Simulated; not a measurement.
Isolated molecules relaxed with PBE0-D4/def2-TZVP; ΔE leaves out vibrations. CCSD(T)/CBS is the MP2 limit (def2-TZVPP, def2-QZVPP) plus CCSD(T) − MP2 in def2-TZVPP, frozen cores. This one scheme is used for every species. One conformer a species, not always the lowest.

`CO[SiH](N)N` → `N[Si]N` + CH₃OH  (silylene formation by 1,1-elimination)

`CO[SiH](N)N`:

Z-matrix (Å, degrees):
```
C
O 1 1.406
H 1 1.092 2 108.4
H 1 1.096 2 111.9 3 119.7
H 1 1.096 2 111.3 3 -119.0
Si 2 1.643 1 123.9 3 -174.7
N 6 1.706 2 118.3 1 -56.6
N 6 1.712 2 106.8 1 61.2
H 6 1.482 2 102.4 1 -173.5
H 7 1.006 6 121.4 2 -79.6
H 7 1.006 6 121.9 2 74.5
H 8 1.007 6 120.0 2 42.8
H 8 1.007 6 119.9 2 -172.4
```

`N[Si]N`:

```xyz
7

N    -0.905   -0.864    0.410
Si   -0.787    0.460   -0.676
N     0.859    0.891   -0.450
H    -1.777   -1.356    0.516
H    -0.181   -1.247    0.999
H     1.534    0.457    0.163
H     1.257    1.660   -0.962
```

CH₃OH:

Cartesian coordinates in Å:
```
C -0.206 0.160 0.243
O 0.984 -0.162 -0.440
H 0.058 0.870 1.027
H -0.666 -0.716 0.717
H -0.947 0.636 -0.411
H 0.776 -0.788 -1.136
```

| species | SCS-MP2/def2-TZVPP energy (Eh) |
| --- | --- |
| `CO[SiH](N)N` | -516.40640 |
| `N[Si]N` | -400.79122 |
| CH₃OH | -115.52242 |

Q: Work out ΔE.

A: ΔE = (-400.79122) + (-115.52242) − (-516.40640) = 0.09276 Eh = +243.5 kJ/mol. CCSD(T)/CBS gives +240.0 kJ/mol.

Largest T1 diagnostic among the species: 0.013.

The D4 term adds +15.9 kJ/mol with B3LYP and +8.9 kJ/mol with PBE0; it sums over pairs of atoms, weighted by their polarisabilities, and B3LYP, whose exchange is more repulsive, gets the larger term. From PBE to PBE0 (25 % exact exchange), in def2-TZVPP and without D4, ΔE moves by +19.2 kJ/mol.

B3LYP here is the variant with VWN-RPA as its local correlation; programs differ in this.

Wall-clock times of runs on species here (6 to 13 atoms): PBE0-D4/def2-TZVPP single point (3 runs), 0.95 to 15 s each on 2 to 4 threads, plus one NVIDIA H100 GPU for one of the runs; CCSD(T)/def2-TZVPP single point (3 runs), 6.5 to 23 s each on 2 to 4 threads, plus one NVIDIA H100 GPU for one of the runs; MP2/def2-QZVPP single point, 20 s on one NVIDIA H100 GPU, with 2 threads; CCSD(T)/def2-QZVPP single point, 87 s on 2 threads. They ran on AMD EPYC 7R13 or Arm Neoverse V1 (where recorded). Some hosts and some GPUs were shared, so the times are rough. The program was a development build.
